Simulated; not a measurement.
Start from `COB(F)F` and change one atom or group to get `FB(F)Br`.

PBE0-D4/def2-TZVP geometries, multiplicity 1. Each molecule was computed in one conformer, which needn't be the lowest.

Scalar relativity is left out up to krypton.

```csv
property,`COB(F)F`
"ideal-gas entropy at 298 K and 1 bar (rigid rotor, harmonic PBE0-D4/def2-TZVP) / J/(mol·K)",317
HOMO energy (B3LYP/def2-TZVPP) / eV,-9.18
HOMO energy (PBE0/def2-TZVPP) / eV,-9.43
LUMO energy (PBE0/def2-TZVPP) / eV,0.76
LUMO energy (PBE/def2-TZVPP) / eV,-0.04
HOMO–LUMO gap (B3LYP/def2-TZVPP) / eV,9.58
```

Question: Give the same properties after the change, and the shifts. (Best estimate.)

Answer: The calculation gave: 
```tsv
property	`FB(F)Br`	shift
ideal-gas entropy at 298 K and 1 bar (rigid rotor, harmonic PBE0-D4/def2-TZVP) / J/(mol·K)	287	-30
HOMO energy (B3LYP/def2-TZVPP) / eV	-8.80	0.38
HOMO energy (PBE0/def2-TZVPP) / eV	-9.08	0.35
LUMO energy (PBE0/def2-TZVPP) / eV	-0.40	-1.16
LUMO energy (PBE/def2-TZVPP) / eV	-1.42	-1.38
HOMO–LUMO gap (B3LYP/def2-TZVPP) / eV	8.14	-1.44
```

With PBE0 the HOMO rises by 0.35 eV and the LUMO falls by 1.16 eV, so the gap narrows by about 1.51 eV. PBE moves the HOMO by 0.10 eV and ωB97M-V by 0.49 eV. The zero-point energy changes by -111.7 kJ/mol with -12 modes. Modes under 60 cm⁻¹, often nearly free rotors, make the harmonic entropy too high.

B3LYP here is the variant with VWN-RPA as its local correlation; programs differ in this.

Spin–orbit coupling is left out; it splits and shifts lone-pair levels of the heavy atoms by tenths of an eV.

Positive LUMOs are unbound, so they and the gaps depend on the basis.

Wall times of runs on species here (4 to 8 atoms): PBE0-D4/def2-TZVPP single point (2 runs), 1.6 to 2.8 s each; B97M-V/def2-TZVPP single point (2 runs), 4.3 to 10 s each; wB97M-V/def2-TZVPP single point (2 runs), 6.5 to 11 s each; PBE0-D4/def2-TZVP relaxation (2 runs), 11 to 45 s each; PBE0-D4/def2-TZVP vibrational analysis (2 runs), 24 s to 1.9 min each. They ran on 2 to 4 threads of Arm Neoverse N1 (where recorded). Some hosts were shared with other jobs. The program was a development build.
